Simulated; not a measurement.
Initial-state core-level shifts of neutral mendelevium when its valence configuration changes from [Rn] 5f13 7s2. All-electron calculation, scalar-relativistic Kohn-Sham, PBE, spin-polarised, spherical densities, finite nucleus; open shells are filled with parallel spins first (spin-orbit coupling, left out, can overturn this in heavy ions); Fermi nuclear charge, rms radius 5.89 fm (estimated from 0.836 A^(1/3) + 0.57 fm). Program: a radial shooting solver on a logarithmic mesh with Libxc functionals. Shifts are changes of the shell-averaged eigenvalues in eV (positive: less bound); the change of the density at the nucleus, which sets a Mossbauer isomer shift, is in e/bohr^3, on a base of 1.496e+07.

valence,2s,4p,4d,5p,density at nucleus
5f12.5 6d0.5 7s2,-3.063,-3.186,-3.186,-3.116,+137
5f13 6d2,-0.207,-0.211,-0.209,-0.186,-539
5f13 6d1 7p1,-1.597,-1.595,-1.594,-1.587,-545
5f13 7p2,-3.533,-3.517,-3.517,-3.533,-549
5f12 7s2 7p1,-8.655,-8.892,-8.893,-8.744,+364
5f13 7s1 7p1,-1.791,-1.784,-1.784,-1.792,-247
5f12 6d1 7s1 7p1,-7.504,-7.762,-7.762,-7.598,-19
5f13 6d1 7s1,-0.025,-0.028,-0.027,-0.015,-262
5f11 6d2 7s2,-11.771,-12.328,-12.326,-11.887,+545

Time and hardware: 10 timed runs behind this needed 0.46 to 0.53 s of wall time each (median 0.49 s), on one thread (processor not recorded).
